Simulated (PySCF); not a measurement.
Compound: C₇H₉O (doublet state).
Structure used (GFN2-xTB), in Å, numbered top down from 1:
```xyz
17
C7H9O angstrom
C      2.5082    1.3454   -0.4124
C      1.9626    0.3190    0.4873
C      0.4653    0.0873    0.2763
C     -0.0693   -1.0372    1.1365
O      0.6315   -1.7207    1.8464
C     -1.5269   -1.2623    1.0506
C     -2.3298   -0.5996    0.2652
C     -3.1071    0.0649   -0.5224
H      3.3958    1.8853   -0.1499
H      2.0863    1.4970   -1.3867
H      2.4726   -0.6473    0.3349
H      2.1521    0.5864    1.5313
H      0.2652   -0.1645   -0.7684
H     -0.0948    0.9973    0.5027
H     -1.9083   -2.0463    1.6917
H     -3.5967    0.9714   -0.2054
H     -3.3137   -0.2641   -1.5280
```

The hyperfine couplings belong to this conformer and change with its torsions.

The species is `[CH2]CCC(=O)C=C=C` [radical].

The calculation used UKS B3LYP, pcH-1 on C H O, non-relativistic, mean-field spin-orbit, GIAO in PySCF 2.14.0. The structure is a single GFN2-xTB conformer in the gas phase; no vibrational or solvent corrections. Couplings are sensitive to structure, and on GFN2-xTB geometries they can be far from those on DFT ones. No stability test was run, so a lower SCF solution isn't excluded.

Computed for the main isotopes (class means, splittings of 0.05 mT or more): g = 2.0026; H11/H12 1H +106.9 MHz (3.81 mT); H9/H10 1H -62.9 MHz (2.24 mT); H13/H14 1H -1.4 MHz (0.05 mT); 27 first-order lines, 12.21 mT wide.

(1) What changes when 1H at H9/H10 is replaced by 2H at both sites?

(2) Give position and intensity of the satellites from 13C at C1.

(3) Where do the 13C satellites of C2 appear, and how strong are they?

(4) Give position and intensity of the satellites from 13C at C3.

Answers

(1) The spin density stays the same (vibrational effects aside), so a scales with the nuclear g factor: 0.85744/5.58569 = 0.1535, so a goes from -62.9 to -9.7 MHz (0.344 mT). The spin goes from 1/2 to 1, so the 1:2:1 triplet becomes a 1:2:3:2:1 quintet. The spectrum then has 45 first-order lines over 9.11 mT.

(2) a = +89.9 MHz, or 3.21 mT in magnitude, and I = 1/2, so to first order each main line has two satellites, at ±1.60 mT. The isotope's abundance is about 1.07 %, shared among 2 lines, so each has 0.54 % of the main line's intensity.

(3) a = -34.3 MHz, or 1.23 mT in magnitude, and I = 1/2, so to first order each main line has two satellites, at ±0.61 mT. The isotope's abundance is about 1.07 %, shared among 2 lines, so each has 0.54 % of the main line's intensity.

(4) a = +17.6 MHz, or 0.63 mT in magnitude, and I = 1/2, so to first order each main line has two satellites, at ±0.31 mT. The isotope's abundance is about 1.07 %, shared among 2 lines, so each has 0.54 % of the main line's intensity.

Class means assume fast exchange of nuclei equivalent by connectivity; if that motion is slow, each nucleus keeps its own coupling. H16 and H17 aren't averaged: C8 is flat or nearly so (angle sum 360°), and its turn about the short C8–C7 bond (1.29 Å) is taken as slow. The 1H value of +106.9 MHz is a mean of couplings from 47.2 to 166.5 MHz in this one geometry, not an average over conformers.

On one thread, Arm Neoverse V1 (aarch64), no GPU, shared host, this took 75 s wall (grids of density and orbitals included) and 0.98 GiB of memory at its peak.
